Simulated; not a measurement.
Reactions of `CBCBO`.

Calculated with an electronic-structure code (gas phase, PBE0-D4/def2-TZVP geometries, no zero-point term in ΔE). CCSD(T)/CBS adds triple-zeta CCSD(T) − MP2 to the extrapolated MP2 energy (def2 sets, frozen cores). This one scheme is used for every species, atoms too. Functionals use def2-TZVPP. Open shells (•) are unrestricted, without spin–orbit coupling. Spin–orbit coupling would lower the free atoms: a little for B, C, O. For Se outer-core shells are correlated without core-valence functions, so the limit isn't a true one: a few kJ/mol of doubt a bond, and 10 to 20 or more in all where bonds break to atoms. Scalar relativity is left out up to krypton. Each species was taken in one conformer, which may not be the lowest. Close contacts that the SMILES don't draw, and that count in the energies: Se···B 2.35 Å in `CBC[SeH]`.

```tsv
reaction	HF/CBS(def2) (kJ/mol)	ωB97X-V (kJ/mol)	ωB97M-V (kJ/mol)	MP2/CBS(def2) (kJ/mol)	CCSD(T)/CBS(def2) (kJ/mol)
`CBCBO` + `BO` → `CBBO` + `CBO`	43	43	48	53	47
`CBCBO` + HCl → `OBCCl` + `BC`	66	74	77	80	78
`CBCBO` + H₂Se → `CBC[SeH]` + `BO`	62	48	47	34	41
`CBCBO` → `BBCOC`	342	348	362	381	364
`CBCBO` + CH₃OH → `CBOC` + `CBO`	-148	-139	-139	-137	-137
`CBCBO` + `[SiH3]N[SiH3]` → `OBN([SiH3])[SiH3]` + `CBC`	-98	-95	-96	-97	-96
`CBCBO` + CH₃OH → `COBO` + `CBC`	-141	-125	-125	-123	-123
`CBCBO` → 2 B• + 2 C• + 8 H• + O•	3943	5122	5142	5178	5101
`CBCBO` → `BC(B)(C)O`	337	296	299	302	302
`CBCBO` + H₂ → `BO` + `CBC`	-28	-3	-1	4	0
```

Largest T1 diagnostic: 0.014, for B•.

Wall-clock times of runs on species here (2 to 13 atoms): PBE0-D4/def2-TZVPP single point (18 runs), 0.05 to 4.3 s each; wB97X-V/def2-TZVPP single point (18 runs), 0.15 to 11 s each; PBE0-D4/def2-TZVP relaxation (18 runs), 0.15 to 63 s each; PBE0-D4/def2-TZVP vibrational analysis (15 runs), 0.15 s to 2.8 min each. They ran on 2 to 4 threads of various AMD EPYC and Arm Neoverse processors (where recorded). Some hosts were shared with other jobs. The program was a development build.
